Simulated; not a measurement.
Lr+, configuration [Rn] 5f14 7s2.

All-electron calculation, scalar-relativistic Kohn-Sham, TASK exchange with Perdew-Wang LDA correlation, spin-unpolarised, spherical densities, finite nucleus; meta-GGA in the generalised Kohn-Sham scheme; Fermi nuclear charge, rms radius 5.95 fm (estimated from 0.836 A^(1/3) + 0.57 fm). Program: a radial shooting solver on a logarithmic mesh with Libxc functionals.

Energy parts (Ry):
| part | energy |
|---|---|
| total | -74988.5912 |
| kinetic | 93225.9897 |
| electron-nucleus | -194446.6351 |
| Hartree | 27386.8451 |
| exchange-correlation | -1154.7910 |

Orbitals (lengths in bohr, moments of r in powers of bohr; <r^-3> diverges for s and p1/2):
[
 {"orbital": "1s", "occ.": "2", "eigenvalue (Ry)": "-11314.32", "<r^-3>": "-", "<1/r>": "153.0", "<r>": "0.01143", "<r^4>": "1.046e-07"},
 {"orbital": "2s", "occ.": "2", "eigenvalue (Ry)": "-2218.044", "<r^-3>": "-", "<1/r>": "36.16", "<r>": "0.04792", "<r^4>": "0.00001347"},
 {"orbital": "2p", "occ.": "6", "eigenvalue (Ry)": "-1757.002", "<r^-3>": "78100", "<1/r>": "27.98", "<r>": "0.04635", "<r^4>": "0.00001407"},
 {"orbital": "3s", "occ.": "2", "eigenvalue (Ry)": "-581.3706", "<r^-3>": "-", "<1/r>": "13.15", "<r>": "0.1242", "<r^4>": "0.0004747"},
 {"orbital": "3p", "occ.": "6", "eigenvalue (Ry)": "-456.3065", "<r^-3>": "19860", "<1/r>": "10.90", "<r>": "0.1312", "<r^4>": "0.0006280"},
 {"orbital": "3d", "occ.": "10", "eigenvalue (Ry)": "-366.0969", "<r^-3>": "1954", "<1/r>": "9.948", "<r>": "0.1202", "<r^4>": "0.0004951"},
 {"orbital": "4s", "occ.": "2", "eigenvalue (Ry)": "-158.6068", "<r^-3>": "-", "<1/r>": "5.766", "<r>": "0.2660", "<r^4>": "0.009096"},
 {"orbital": "4p", "occ.": "6", "eigenvalue (Ry)": "-117.8288", "<r^-3>": "5556", "<1/r>": "4.893", "<r>": "0.2918", "<r^4>": "0.01355"},
 {"orbital": "4d", "occ.": "10", "eigenvalue (Ry)": "-83.31086", "<r^-3>": "509.5", "<1/r>": "4.405", "<r>": "0.3013", "<r^4>": "0.01657"},
 {"orbital": "4f", "occ.": "14", "eigenvalue (Ry)": "-49.03919", "<r^-3>": "117.9", "<1/r>": "4.059", "<r>": "0.2898", "<r^4>": "0.01628"},
 {"orbital": "5s", "occ.": "2", "eigenvalue (Ry)": "-37.82300", "<r^-3>": "-", "<1/r>": "2.682", "<r>": "0.5369", "<r^4>": "0.1452"},
 {"orbital": "5p", "occ.": "6", "eigenvalue (Ry)": "-24.59588", "<r^-3>": "1468", "<1/r>": "2.256", "<r>": "0.6122", "<r^4>": "0.2524"},
 {"orbital": "5d", "occ.": "10", "eigenvalue (Ry)": "-12.52878", "<r^-3>": "114.1", "<1/r>": "1.900", "<r>": "0.7042", "<r^4>": "0.4789"},
 {"orbital": "5f", "occ.": "14", "eigenvalue (Ry)": "-1.49278", "<r^-3>": "15.01", "<1/r>": "1.356", "<r>": "0.9816", "<r^4>": "2.923"},
 {"orbital": "6s", "occ.": "2", "eigenvalue (Ry)": "-6.08882", "<r^-3>": "-", "<1/r>": "1.140", "<r>": "1.177", "<r^4>": "3.490"},
 {"orbital": "6p", "occ.": "6", "eigenvalue (Ry)": "-2.95085", "<r^-3>": "229.6", "<1/r>": "0.8711", "<r>": "1.495", "<r^4>": "9.903"},
 {"orbital": "7s", "occ.": "2", "eigenvalue (Ry)": "-0.85258", "<r^-3>": "-", "<1/r>": "0.3905", "<r>": "3.220", "<r^4>": "202.4"}
]

The highest occupied level is 7s at -11.600 eV. Summed over all electrons, <r^2> = 70.26 bohr^2, which gives a Langevin (diamagnetic) susceptibility term of -55.6 x 10^-6 cm^3/mol. For comparison, the ionisation energy in NIST's Atomic Spectra Database is 14.54 eV (theoretical). In exact Kohn-Sham theory the highest level is minus the ionisation energy, but local and semilocal functionals leave it too shallow, through self-interaction and a potential that decays too fast; potentials with the right tail come closer. The density falls to 0.001 e/bohr^3 at r = 4.61 bohr. The electron density at the nucleus is 1.794e+07 e/bohr^3 (large components only).

Beside tabulated values, note that scalar-relativistic runs lack spin-orbit coupling.

Run time: the run behind this took 0.31 s of wall time on one thread (processor not recorded).
